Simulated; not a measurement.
Correlation energies from several functionals, in hartree. Species: Hs+ [Rn] 5f14 6d5 7s2; Mn2+ [Ar] 3d5; Po+ [Hg] 6p3. All-electron calculation, non-relativistic Kohn-Sham, exchange-only PBE, spin-polarised, spherical densities, point nucleus. Program: a radial shooting solver on a logarithmic mesh with Libxc functionals. Every spin shell is full or empty, so the densities are truly spherical. Functionals are evaluated on that one density, not self-consistently.

functional      Hs+      Mn2+      Po+
PW92        -11.617   -1.9745  -8.6958
VWN5        -11.662   -1.9845  -8.7313
Chachiyo    -11.498   -1.9363  -8.6013
PBE         -7.0198   -1.0035  -5.1278
PBEsol      -7.8072   -1.1555  -5.7374
PW91        -7.5055   -1.0965  -5.5011
AM05        -11.019   -1.8118  -8.2033
revTPSS     -7.0630   -1.0241  -5.1663
SCAN        -7.0903   -1.0008  -5.1570
Tao-Mo      -6.8960  -0.94600  -5.0134

Time and hardware: 3 timed runs behind this took 0.21 to 0.51 s of wall time each, on one thread (processor not recorded).
